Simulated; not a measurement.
Reactions of FH₅O₃SSi₂, SMILES `O[SiH](O)S[SiH](O)F`.

Computed with an electronic-structure code on PBE0-D4/def2-TZVP structures; ΔE is electronic, products minus reactants. CBS: MP2 limit from def2 TZ/QZ plus the TZ coupled-cluster correction, frozen cores. This one scheme is used for every species. Functionals use def2-TZVPP. For Ge, Se outer-core shells are correlated without core-valence functions, which leaves a few kJ/mol of doubt a bond. Scalar relativity is left out up to krypton. One conformer a species, not always the lowest.

```
                                                                                     reaction  r2SCAN-D4 (kcal/mol)  PBE0-D4 (kcal/mol)  ωB97X-V (kcal/mol)  ωB97M-V (kcal/mol)
                      `O[SiH](O)S[SiH](O)F` + `[SiH3]Cl` → `O[SiH](F)[SiH2]Cl` + `O[SiH](O)S`                  23.2                21.7                22.4                24.0
                                    `O[SiH](O)S[SiH](O)F` + NH₃ → `N[SiH](O)F` + `O[SiH](O)S`                   3.1                 3.9                 1.9                 2.0
              `O[SiH](O)S[SiH](O)F` + `N[Si](O)(F)F` → `O[SiH](F)N[Si](O)(F)F` + `O[SiH](O)S`                   0.7                 1.5                -0.2                -0.2
`O[SiH](O)S[SiH](O)F` + `[SiH3][SiH2][GeH3]` → `O[SiH](O)[SiH2][SiH3]` + `O[SiH](F)[S][GeH3]`                  15.1                14.2                13.3                14.6
                `O[SiH](O)S[SiH](O)F` + `N[SiH](O)Cl` → `O[SiH](O)N[SiH](O)Cl` + `O[SiH](F)S`                  -0.3                 0.4                -1.3                -1.3
                       `O[SiH](O)S[SiH](O)F` + `NC=[Se]` → `O[SiH2]S[SiH](O)O` + `NC(F)=[Se]`                  47.9                47.1                47.3                48.2
```

Question: Give the CCSD(T)/CBS values in the same order. (Best estimate.)

Answer: the program gave: 23.1, 2.0, -0.3, 14.3, -1.3, 51.3 kcal/mol.

Largest T1 diagnostic: 0.017, for `NC=[Se]`.

Wall times of runs on species here (4 to 13 atoms): PBE0-D4/def2-TZVPP single point (17 runs), 0.46 to 6 s each on 2 to 4 threads, plus one NVIDIA H100 GPU for 4 of the runs; PBE0-D4/def2-TZVP vibrational analysis (12 runs), 7.5 s to 2.3 min each on 2 to 4 threads. They ran on various AMD EPYC, Arm Neoverse and Intel Xeon processors (where recorded). Some hosts and some GPUs were shared, so the times are rough. The program was a development build.
